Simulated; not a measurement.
nanodot Si35H35(Y), monohydride site nearest the centre: computed trends

4 gas-phase species were relaxed and their properties computed with PBE0-D3(BJ)/def2-SVP // PBE-D3(BJ)/def2-SVP. The level after // gave the geometry.

Orbital energies are measured against the vacuum level.

A: nanodot Si35H35(ethyl), monohydride site nearest the centre (77 atoms, charge 0, multiplicity 1)
B: nanodot Si35H35(vinyl), monohydride site nearest the centre (75 atoms, charge 0, multiplicity 1)
C: nanodot Si35H35(allyl), monohydride site nearest the centre (78 atoms, charge 0, multiplicity 1)
D: nanodot Si35H35(trifluoromethyl), monohydride site nearest the centre (74 atoms, charge 0, multiplicity 1)

```
species  HOMO (eV)  LUMO (eV)  HOMO–LUMO gap (eV)  dipole moment (D)
-------  ---------  ---------  ------------------  -----------------
A            -6.97      -1.77                5.20               1.13
B            -6.94      -1.77                5.17               0.97
C            -6.90      -1.78                5.12                  –
D            -7.10      -1.91                5.20               1.93
```

The HOMO runs from -7.10 eV (D) to -6.90 eV (C), a spread of 0.20 eV. The LUMO runs from -1.91 eV (D) to -1.77 eV (A), a spread of 0.14 eV. The HOMO–LUMO gap runs from 5.12 eV (C) to 5.20 eV (A), a spread of 0.08 eV. The dipole moment runs from 0.97 D (B) to 1.93 D (D), a spread of 0.96 D.

PBE-D3(BJ)/def2-SVP minus the first level at the same geometries, species by species (eV):

```json
[
 {"species": "A", "HOMO–LUMO gap": "-1.56"},
 {"species": "B", "HOMO–LUMO gap": "-1.56"},
 {"species": "C", "HOMO–LUMO gap": "-1.60"},
 {"species": "D", "HOMO–LUMO gap": "-1.55"}
]
```

The mean shift of the HOMO–LUMO gap is -1.57 eV.

Limits: lone species in the gas phase, one start for each with no search for lower structures at the DFT level, no frequency check at the DFT level, no zero-point, thermal or spin–orbit terms unless named. Members left out of the table because their bonds changed, their electronic state was unstable or doubtful, or their runs didn't finish: 9.

Codes: unnamed code.
